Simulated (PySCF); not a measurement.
Geometry:
```json
{"atom": "Ga1", "x (Å)": "-0.228", "y (Å)": "1.364", "z (Å)": "0.563"}
{"atom": "H2", "x (Å)": "-1.721", "y (Å)": "1.842", "z (Å)": "0.531"}
{"atom": "H3", "x (Å)": "1.020", "y (Å)": "2.146", "z (Å)": "1.098"}
{"atom": "O4", "x (Å)": "-0.246", "y (Å)": "-0.506", "z (Å)": "1.142"}
{"atom": "C5", "x (Å)": "-1.200", "y (Å)": "-1.021", "z (Å)": "2.040"}
{"atom": "Ga6", "x (Å)": "0.186", "y (Å)": "-1.368", "z (Å)": "-0.561"}
{"atom": "H7", "x (Å)": "1.643", "y (Å)": "-1.943", "z (Å)": "-0.583"}
{"atom": "H8", "x (Å)": "-1.128", "y (Å)": "-2.053", "z (Å)": "-1.074"}
{"atom": "O9", "x (Å)": "0.303", "y (Å)": "0.503", "z (Å)": "-1.106"}
{"atom": "C10", "x (Å)": "1.233", "y (Å)": "1.018", "z (Å)": "-2.028"}
{"atom": "H11", "x (Å)": "-1.221", "y (Å)": "-0.417", "z (Å)": "2.961"}
{"atom": "H12", "x (Å)": "-2.215", "y (Å)": "-1.026", "z (Å)": "1.604"}
{"atom": "H13", "x (Å)": "-0.937", "y (Å)": "-2.053", "z (Å)": "2.323"}
{"atom": "H14", "x (Å)": "1.726", "y (Å)": "1.917", "z (Å)": "-1.624"}
{"atom": "H15", "x (Å)": "2.018", "y (Å)": "0.275", "z (Å)": "-2.249"}
{"atom": "H16", "x (Å)": "0.734", "y (Å)": "1.289", "z (Å)": "-2.973"}
```

Geometry: PBE0-D3(BJ)/def2-SVP; GIAO shifts from PySCF 2.14.0 with density-fitted response routines, gas phase, non-relativistic, averaged over equivalent atoms.

At PBE/pcSseg-1 (pcSseg-2 on Ga) (244 basis functions, 3.1 min wall time on 1 thread of an Intel Xeon, shared host):
```json
{"atoms": "Ga1/Ga6", "δ (ppm)": "349.9"}
{"atoms": "H2/H3/H7/H8", "δ (ppm)": "5.09"}
{"atoms": "H11/H12/H13/H14/H15/H16", "δ (ppm)": "3.64"}
{"atoms": "O4/O9", "δ (ppm)": "30.3"}
{"atoms": "C5/C10", "δ (ppm)": "56.5"}
```

References, each an isolated molecule treated in the same way: [Ga(H2O)6]3+ for ⁷¹Ga (1747.17 ppm); ¹H (31.20 ppm) and ¹³C (180.03 ppm) vs TMS; ¹⁷O (334.63 ppm) against H2O.

Estimate the result of repeating the calculation with B3LYP/pcSseg-1 (pcSseg-2 on Ga).

Results:


| atoms | δ at B3LYP/pcSseg-1 (pcSseg-2 on Ga) | change |
| --- | --- | --- |
| Ga1/Ga6 | 347.3 | -2.6 |
| H2/H3/H7/H8 | 4.80 | -0.29 |
| H11/H12/H13/H14/H15/H16 | 3.57 | -0.07 |
| O4/O9 | 19.7 | -10.6 |
| C5/C10 | 55.3 | -1.2 |

δ = σ(ref) − σ, references computed at the same level: ⁷¹Ga (σ = 1798.95 ppm) against [Ga(H2O)6]3+; ¹H (σ = 31.38 ppm), ¹³C (σ = 179.24 ppm) vs TMS; H2O for ¹⁷O (σ = 334.04 ppm).

The largest change is at O4/O9 (oxygen bonded to C, 2 Ga). Cost: 244 basis functions, 2.1 min wall time on 1 thread of an Intel Xeon, shared host.

Relativistic effects, spin–orbit coupling among them, are left out; they matter for Ga and for the light atoms bonded to it. Experimental scales use liquid or dissolved standards, which lie at an offset from isolated H2O (liquid H2O: subtract about 36 ppm).
